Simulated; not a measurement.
Results of a calculation; reference values are marked as such.
Tm2+, 67 electrons, occupied as [Xe] 4f13 (the NIST ground configuration).

Level of theory: Dirac Kohn-Sham, PBEsol, spin-unpolarised, spherical densities, point nucleus; open shells fill j = l - 1/2 first (a radial shooting solver on a logarithmic mesh with Libxc functionals).

Energy parts (Ry):
total: -27154.4284
kinetic: 30072.1205
electron-nucleus: -67254.7147
Hartree: 10592.7135
exchange-correlation: -564.5477

Orbitals (lengths in bohr, moments of r in powers of bohr):
orbital  occ.  eigenvalue (Ry)      <r>       <r^4>
1s1/2       2        -4351.901  0.02001   8.084e-07
2s1/2       2        -734.6934  0.08431   0.0001244
2p1/2       2        -700.3391  0.07009  0.00007594
2p3/2       4        -628.3337  0.07748   0.0001047
3s1/2       2        -165.9054   0.2206    0.004699
3p1/2       2        -150.7933   0.2103    0.004204
3p3/2       4        -135.5908   0.2242    0.005340
3d3/2       4        -109.8092   0.1973    0.003729
3d5/2       6        -106.4858   0.2016    0.004014
4s1/2       2        -33.50624   0.4979      0.1145
4p1/2       2        -27.43302   0.5063      0.1281
4p3/2       4        -23.99715   0.5384      0.1636
4d3/2       4        -14.00836   0.5654      0.2263
4d5/2       6        -13.38358   0.5768      0.2453
4f5/2       6         -1.33767   0.7892       2.378
4f7/2       7         -1.24953   0.8090       2.756
5s1/2       2         -4.99215    1.230       4.363
5p1/2       2         -3.35167    1.386       7.513
5p3/2       4         -2.92701    1.496       10.25

The highest occupied level is 4f7/2 at -17.001 eV. For comparison, the ionisation energy in NIST's Atomic Spectra Database is 23.66 eV (semi-empirical). In exact Kohn-Sham theory the highest level is minus the ionisation energy, but local and semilocal functionals leave it too shallow, through self-interaction and a potential that decays too fast; potentials with the right tail come closer.

Beside tabulated values, note that spin-unpolarised runs miss the spin-polarisation part of the exchange energy of open shells.

Time and hardware: the run behind this needed 0.16 s of wall time on one thread (processor not recorded).
